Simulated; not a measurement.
Reactions of `[F][Al]([SH])[O][SiH3]`.

Isolated molecules relaxed with PBE0-D4/def2-TZVP; ΔE leaves out vibrations. CCSD(T)/CBS is the MP2 limit (def2-TZVPP, def2-QZVPP) plus CCSD(T) − MP2 in def2-TZVPP, frozen cores. This one scheme is used for every species. One conformer a species, not always the lowest.

**Question.** Order these by ΔE at CCSD(T)/CBS, lowest first. (Best estimate.)
A. `[F][Al]([SH])[O][SiH3]` + `SC1[SiH2]S1` → `[F][Al]([SH])[SH]` + `[SiH3]OC1[SiH2]S1`
B. `[F][Al]([SH])[O][SiH3]` + `N[SiH](O)S` → `N[SiH](O)S[SiH3]` + `[OH][Al]([F])[SH]`
C. `[F][Al]([SH])[O][SiH3]` + `B[SiH2]N` → `B[SiH2]N[SiH3]` + `[OH][Al]([F])[SH]`
D. `[F][Al]([SH])[O][SiH3]` + `CB(C)Cl` → `[CH3][Al]([F])[SH]` + `CB(Cl)O[SiH3]`
E. `[F][Al]([SH])[O][SiH3]` + `C=C(C)[SiH3]` → `C=C([SiH3])[SiH3]` + `C[O][Al]([F])[SH]`
F. `[F][Al]([SH])[O][SiH3]` + `CB(C)N` → `[NH2][Al]([SH])[O][SiH3]` + `CB(C)F`

**Answer.** D (+4.6 kcal/mol), B (+10.8 kcal/mol), C (+13.1 kcal/mol), F (+17.2 kcal/mol), A (+22.8 kcal/mol), E (+41.6 kcal/mol).

Largest T1 diagnostic: 0.014, for `[SiH3]OC1[SiH2]S1`.

Wall-clock times of runs on species here: PBE0-D4/def2-TZVP vibrational analysis (15 runs), 47 s to 3.2 min each. They ran on 2 to 4 threads of various AMD EPYC, Arm Neoverse and Intel Xeon processors (where recorded). Some shared hosts; development build.
